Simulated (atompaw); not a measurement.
## Ac (Z = 89) PAW (atompaw): all-electron and pseudo phase curves

atompaw 4.2.0.5 input, output lines left out:

```
Ac 89
LDA-PW scalarrelativistic loggrid 2001 logderivrange -5 5 251
7 7 6 4 0 0
7 1 0
6 2 1
0 0 0
c
c
c
c
c
v
v
c
c
c
c
v
v
c
c
c
v
c
3
3.00 2.30 3.00 1.55
n
n
y
1.15
n
y
0.5
y
2.3
n
custom rrkj gramschmidtortho gaussian
bessel
2.30
3.00
2.40
3.00
3.00
3.00
3.00
3.00
```

The phase is arctan(r·u′/u) with u = r·R(r), unwrapped; energies in Ry, scanned from -5 to 5 Ry. A pole is an energy at which the radial function vanishes at the test radius. The pseudo phase is shifted by a multiple of π to meet the all-electron one at the reference energy, and phase errors are pseudo minus all-electron; the curves can meet again beyond the range given. Levels narrower than the energy grid can be missing from the lists of poles.

```csv
channel,radius (bohr),reference energy (Ry),"poles, all-electron","poles, pseudo",unbroken range about the reference energy with phases within 0.05 rad,phase error 1 Ry above the reference energy (rad)
s,3.01,-0.30,"-2.89, 3.02","-2.89, 2.92",below 4.4,-0.002
p,3.01,-0.09,"-1.12, 4.81","-1.12, 4.93",the whole range,+0.002
d,3.01,-0.17,1.14,1.14,below 3.6,+0.000
f,3.01,0.50,"0.24, 4.31","0.25, 4.67",above 0.1,+0.010
```

Phases in the s channel:

```csv
E (Ry),all-electron,pseudo
-5.00,1.394,1.394
-4.76,1.386,1.387
-4.52,1.377,1.377
-4.28,1.366,1.366
-4.04,1.351,1.351
-3.80,1.329,1.329
-3.56,1.291,1.291
-3.32,1.184,1.185
-3.08,-0.556,-0.555
-2.84,-1.614,-1.614
-2.60,-1.707,-1.707
-2.36,-1.748,-1.748
-2.12,-1.778,-1.778
-1.88,-1.806,-1.806
-1.64,-1.834,-1.834
-1.40,-1.867,-1.867
-1.16,-1.907,-1.908
-0.92,-1.960,-1.960
-0.68,-2.034,-2.034
-0.44,-2.145,-2.145
-0.20,-2.329,-2.329
0.04,-2.660,-2.660
0.28,-3.210,-3.210
0.52,-3.775,-3.776
0.76,-4.124,-4.126
1.00,-4.318,-4.320
1.24,-4.434,-4.436
1.48,-4.510,-4.512
1.72,-4.564,-4.567
1.96,-4.604,-4.608
2.20,-4.636,-4.640
2.44,-4.662,-4.668
2.68,-4.685,-4.691
2.92,-4.705,-4.713
3.16,-4.723,-4.732
3.40,-4.739,-4.752
3.64,-4.756,-4.772
3.88,-4.772,-4.794
4.12,-4.788,-4.818
4.36,-4.806,-4.848
4.60,-4.824,-4.887
4.84,-4.846,-4.944
```

The atompaw run behind this needed 7.5 s of wall time on one thread (processor not recorded).
